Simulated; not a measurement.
Species: Np I. Configuration: [Rn] 5f4 6d1.5 7s1.5 (fractional occupations, a model configuration).

Calculated with a radial shooting solver on a logarithmic mesh with Libxc functionals: scalar-relativistic Kohn-Sham, BLYP, spin-unpolarised, spherical densities, point nucleus.

Energy parts (Ry):
total: -57537.1447
kinetic: 68088.0690
electron-nucleus: -146027.6341
Hartree: 21367.2594
exchange-correlation: -964.8390

Orbitals (lengths in bohr, moments of r in powers of bohr; r(max) is where P^2 peaks):
\begin{tabular}{lrrrr}
orbital & occ. & eigenvalue (Ry) & r(max) & <r> \\ \hline
1s & 2 & -8763.949 & 0.007952 & 0.01341 \\
2s & 2 & -1645.455 & 0.04745 & 0.05633 \\
2p & 6 & -1360.718 & 0.04071 & 0.05269 \\
3s & 2 & -416.9474 & 0.1344 & 0.1454 \\
3p & 6 & -338.1746 & 0.1376 & 0.1500 \\
3d & 10 & -271.2552 & 0.1125 & 0.1365 \\
4s & 2 & -106.9627 & 0.2992 & 0.3145 \\
4p & 6 & -81.26110 & 0.3205 & 0.3395 \\
4d & 10 & -55.87901 & 0.3234 & 0.3520 \\
4f & 14 & -29.11568 & 0.2804 & 0.3474 \\
5s & 2 & -23.91725 & 0.6200 & 0.6523 \\
5p & 6 & -15.92569 & 0.6899 & 0.7353 \\
5d & 10 & -7.64082 & 0.7787 & 0.8615 \\
5f & 4 & -0.26652 & 1.019 & 1.421 \\
6s & 2 & -3.62586 & 1.315 & 1.436 \\
6p & 6 & -1.71791 & 1.577 & 1.785 \\
6d & 1.5 & -0.13880 & 2.395 & 3.353 \\
7s & 1.5 & -0.29641 & 3.420 & 4.046 \\
\end{tabular}

The highest occupied level is 6d at -1.888 eV. The density falls to 0.001 e/bohr^3 at r = 5.27 bohr. Summed over all electrons, <r^2> = 102.8 bohr^2, which gives a Langevin (diamagnetic) susceptibility term of -81.4 x 10^-6 cm^3/mol.

The run behind this took 0.2 s (wall time) on one thread (processor not recorded).
